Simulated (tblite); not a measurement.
Input of a run (GFN2-xTB geometry optimisation, gas phase (tblite 0.8.0)), started from a force field or distance geometry:
```
{"job": {"kind": "relax", "xc": "GFN2-xTB", "basis": "xTB"}, "charge": 0, "multiplicity": 1}
C     -2.353500    -0.817500     0.177300
C     -1.729100    -0.436700    -1.152600
C     -0.530300     0.371900    -0.845500
P     -0.663700     2.092600    -1.039300
C      0.626900     3.038800    -0.688600
S      1.727100     1.653000    -0.229400
C      0.710200     0.073800    -0.426800
O      1.227100    -1.213500    -0.149900
C      2.588500    -1.211700     0.291700
H     -3.441200    -0.465900     0.195400
H     -1.881400    -0.303100     1.034500
H     -2.330700    -1.902800     0.347000
H     -1.421100    -1.389000    -1.611900
H     -2.479600     0.088400    -1.739500
H      1.229500     3.938100    -0.574200
H      2.766800    -2.095700     0.910200
H      3.231900    -1.147300    -0.603900
H      2.713900    -0.266900     0.829200
```

Output (eV, eV/Å):
```
step      E/eV     max force
  0    -738.65689    7.010
  1    -739.62198    3.698
  2    -740.22889    1.964
  3    -740.48054    1.926
  4    -740.79232    1.461
  5    -740.87718    0.559
  6    -740.90593    0.444
  7    -740.92568    0.415
  8    -740.94326    0.342
  9    -740.95726    0.233
 10    -740.96515    0.191
 11    -740.97209    0.211
 12    -740.98039    0.293
 13    -740.98964    0.325
 14    -740.99951    0.271
 15    -741.01081    0.262
 16    -741.02460    0.321
 17    -741.03974    0.366
 18    -741.05189    0.259
 19    -741.05882    0.159
 20    -741.06254    0.147
 21    -741.06532    0.161
 22    -741.06809    0.136
 23    -741.07073    0.107
 24    -741.07318    0.115
 25    -741.07546    0.121
 26    -741.07765    0.105
 27    -741.07962    0.085
 28    -741.08112    0.082
 29    -741.08208    0.068
 30    -741.08278    0.075
 31    -741.08351    0.066
 32    -741.08440    0.085
 33    -741.08534    0.098
 34    -741.08615    0.071
 35    -741.08683    0.069
 36    -741.08759    0.059
 37    -741.08855    0.093
 38    -741.08965    0.094
 39    -741.09075    0.097
 40    -741.09183    0.105
 41    -741.09311    0.091
 42    -741.09486    0.124
 43    -741.09713    0.160
 44    -741.09965    0.146
 45    -741.10213    0.126
 46    -741.10462    0.164
 47    -741.10725    0.197
 48    -741.10900    0.206
 49    -741.11282    0.158
 50    -741.11665    0.136
 51    -741.12088    0.187
 52    -741.12543    0.194
 53    -741.13062    0.223
 54    -741.13808    0.198
 55    -741.14523    0.319
 56    -741.14584    0.466
 57    -741.15533    0.141
 58    -741.15907    0.127
 59    -741.16571    0.203
 60    -741.16993    0.242
 61    -741.17793    0.195
 62    -741.18238    0.150
 63    -741.18458    0.146
 64    -741.18642    0.186
 65    -741.18894    0.163
 66    -741.19342    0.142
 67    -741.19472    0.130
 68    -741.19611    0.102
 69    -741.19963    0.094
 70    -741.20195    0.150
 71    -741.20371    0.135
 72    -741.20512    0.083
 73    -741.20629    0.105
 74    -741.20730    0.115
 75    -741.20851    0.104
 76    -741.20956    0.077
 77    -741.21011    0.050
 78    -741.21063    0.060
 79    -741.21115    0.072
 80    -741.21163    0.070
 81    -741.21199    0.060
 82    -741.21233    0.055
 83    -741.21271    0.060
 84    -741.21310    0.050
 85    -741.21337    0.032
 86    -741.21353    0.023
 87    -741.21362    0.027
 88    -741.21370    0.029
 89    -741.21378    0.019
 90    -741.21384    0.015
 91    -741.21389    0.018
 92    -741.21394    0.021
 93    -741.21401    0.023
 94    -741.21408    0.020
 95    -741.21414    0.016
 96    -741.21417    0.014
 97    -741.21420    0.011
 98    -741.21422    0.011
 99    -741.21424    0.012
100    -741.21427    0.012
101    -741.21429    0.012
102    -741.21430    0.011
103    -741.21432    0.009
```

**Question.** Summarise the run.

**Answer.** The energy falls by 2.557 eV over 103 L-BFGS steps, the largest force on an atom goes from 7.01 to 0.009 eV/Å, and the atoms move by 0.464 Å rms after alignment. The bond that changes most is S6–C7 (thiophene-type sulfur to aromatic carbon bearing oxygen), which shortens by 0.150 Å. Bonds longer at the end by more than 0.005 Å: 5 of 18; shorter: 11. Among the angles that change most is P4–C5–H15, from 159.3° to 125.4°. Among the dihedrals that turn most is H11–C1–C2–C3, from 8° to -61°. The energy never rose by more than 1e-5 eV on the way. The first step brought 38 % of the lowering.

**Question.** What are the final bond lengths?

**Answer.** C1–C2 1.528 Å, C2–C3 1.503 Å, C3–P4 1.773 Å, P4–C5 1.699 Å, C5–S6 1.717 Å, S6–C7 1.739 Å, C7–O8 1.349 Å, O8–C9 1.406 Å, C3–C7 1.364 Å, C1–H10 1.089 Å, C1–H11 1.088 Å, C1–H12 1.088 Å, C2–H13 1.092 Å, C2–H14 1.092 Å, C5–H15 1.075 Å, C9–H16 1.088 Å, C9–H17 1.095 Å, C9–H18 1.095 Å. Numbering counts from 1 in the input's order; the species is `CCC1=C(OC)SC=P1`.

Its GFN2-xTB frequencies are all real (lowest 27 cm⁻¹). The numbers are those of one conformer.

The numbers are calculated, not measured.
